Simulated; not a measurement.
Reactions of C₆H₁₀O₂, SMILES `CC(=O)C(C)C(C)=O`.

Calculated with an electronic-structure code (gas phase, PBE0-D4/def2-TZVP geometries, no zero-point term in ΔE). CCSD(T)/CBS adds triple-zeta CCSD(T) − MP2 to the extrapolated MP2 energy (def2 sets, frozen cores). This one scheme is used for every species. For Ge outer-core shells are correlated without core-valence functions, which leaves a few kJ/mol of doubt a bond. Scalar relativity is left out up to krypton. Each species was taken in one conformer, which may not be the lowest.

(1) Order these by ΔE at CCSD(T)/CBS, lowest first. (An estimate is asked.)
A. `CC(=O)C(C)C(C)=O` + `O[SiH](F)F` → `CC(=O)O[SiH](F)F` + `CCC(C)=O`
B. `CC(=O)C(C)C(C)=O` + ethane → `CCC(C)C(C)=O` + acetaldehyde
C. `CC(=O)C(C)C(C)=O` + disilane → `CC(=O)[SiH2][SiH3]` + `CCC(C)=O`
D. `CC(=O)C(C)C(C)=O` → `C/C=C/C(=O)OCC`
E. `CC(=O)C(C)C(C)=O` + `[NH2][GeH]([OH])[F]` → `[CH3][Ge]([NH2])([OH])[F]` + `CC(=O)CC(C)=O`

Largest T1 diagnostic: 0.015, for `CC(=O)[SiH2][SiH3]`.

## Answers

(1) E (-9.8 kcal/mol), A (-4.7 kcal/mol), C (+2.0 kcal/mol), D (+4.0 kcal/mol), B (+6.0 kcal/mol).

Wall times of runs on species here: PBE0-D4/def2-TZVP vibrational analysis (9 runs), 20 s to 3.7 min each. They ran on 2 to 8 threads of various AMD EPYC, Arm Neoverse and Intel Xeon processors (where recorded), plus one NVIDIA H100 GPU for one of the runs. Some shared hosts and GPUs; development build.
